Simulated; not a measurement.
Ideal-gas functions of BrCl₂GeH, SMILES `[Cl][GeH]([Cl])[Br]` at 800 K and 1 bar, from a frequency run at PBE0-D4/def2-TZVP.

Molar mass 224.43 g/mol, point group Cs (symmetry number 1), electronic degeneracy 1, moments of inertia 240.97, 426.402, 606.95 u Å². Harmonic wavenumbers (cm⁻¹, unscaled): 116, 132, 166, 317, 432, 449, 694, 701, 2204.

Use S(trans) = R[1.5 ln M + 2.5 ln T − 1.1517]; rotational temperatures θ = 24.2544 K / I; S(rot) = R[ln(√π/σ · √(T³/θAθBθC)) + 1.5]; for each mode x = 1.438777 ν̃/T, S = R[x/(eˣ − 1) − ln(1 − e⁻ˣ)] and H = RT x/(eˣ − 1); 1 cm⁻¹ = 0.0119627 kJ/mol; R = 8.31446 J/(mol·K).

Task: By hand: the entropy, in J/(mol·K).

Result: Translation 196.9. Rotation: θ = 0.1007, 0.0569, 0.04 K, giving 135.4. Vibration, mode by mode: 21.36, 20.29, 18.40, 13.10, 10.62, 10.31, 6.99, 6.92, 0.80, in all 108.8. Electronic 0.0. Sum 441.1 J/(mol·K).

Task: By hand: H − E and G − E in kJ/mol, counted from the electronic energy.

Result: Zero-point energy ½ × 5211 × 0.0119627 = 31.2; thermal vibration 38.4; translation, rotation and pV give 4 RT = 26.6. H − E = 96.2 kJ/mol, and G − E = 96.2 − 800 × 441.1/1000 = -256.7 kJ/mol.

Vibration gives 25 % of the entropy, 41.7 J/(mol·K) of it from the modes under 150 cm⁻¹: soft modes count most, and the harmonic formula is weakest for them.

Wall-clock times of runs on this molecule (5 atoms): PBE0-D4/def2-TZVP relaxation, 19 s; PBE0-D4/def2-TZVP vibrational analysis, 88 s. They ran on 4 threads (processor not recorded). The program was a development build.
